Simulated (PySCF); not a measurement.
**Ionisation energy of Ac²⁺ by level of theory**

Ac²⁺ [Rn] 7s1 (2S) → Ac³⁺ [Rn] (1S), as a difference of total energies. Computed with PySCF 2.14 in ANO-RCC-VTZP (9s8p6d4f2g1h, 120 functions), with the spin-free X2C one-electron Hamiltonian (Gaussian nucleus). The calculations carry no spin-orbit coupling.

| method | ionisation energy (eV) |
| --- | --- |
| UHF | 16.597 |
| BP86 | 17.700 |
| BHandHLYP | 17.392 |

For comparison: 17.436 ± 0.006 eV (semi-empirical (NIST evaluation); NIST Atomic Spectra Database, ionization energies).
